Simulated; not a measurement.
Values are calculated unless marked as measured or tabulated.
Species: the mendelevium ion Md73+. Configuration: [Ar] 3d10. Code: a radial shooting solver on a logarithmic mesh with Libxc functionals. Model: Dirac Kohn-Sham, PBE, spin-unpolarised, spherical densities, point nucleus.

Normalised radial functions P(r) = r R(r) (large component), r in bohr:

```
   r/bohr * 2p3/2 (the largest magnitude, 4.27, reaches the edge; | marks zero)
0.0006843 *
0.0007654 *
0.0008493 *
0.0009499 *
 0.001054 *
 0.001179 |*
 0.001308 |*
 0.001463 |*
 0.001624 |*
 0.001816 |*
 0.002015 |*
 0.002254 | *
 0.002501 | *
 0.002797 | *
 0.003104 |  *
 0.003472 |  *
 0.003852 |   *
 0.004309 |    *
 0.004781 |     *
 0.005348 |      *
 0.005934 |       *
 0.006637 |         *
 0.007364 |          *
 0.008237 |             *
  0.00914 |               *
  0.01022 |                 *
  0.01134 |                    *
  0.01269 |                       *
  0.01408 |                           *
  0.01575 |                              *
  0.01747 |                                  *
  0.01954 |                                      *
  0.02169 |                                         *
  0.02426 |                                             *
  0.02691 |                                                *
   0.0301 |                                                   *
   0.0334 |                                                     *
  0.03736 |                                                      *
  0.04146 |                                                      *
  0.04637 |                                                     *
  0.05145 |                                                  *
  0.05755 |                                              *
  0.06386 |                                          *
  0.07142 |                                    *
  0.07925 |                              *
  0.08864 |                        *
  0.09836 |                  *
     0.11 |             *
   0.1221 |         *
   0.1365 |     *
   0.1515 |   *
   0.1695 | *
    0.188 |*
   0.2103 *
   0.2334 *
    0.261 *
   0.2896 *
    0.324 *
   0.3595 *
   0.4021 *
   0.4461 *
```

2p3/2: eigenvalue -26280 eV, 0 radial nodes, <r> = 0.0501 bohr, 90 % of the charge inside 0.0815 bohr.

Timing: the calculation behind this took 0.07 s on one thread (processor not recorded).
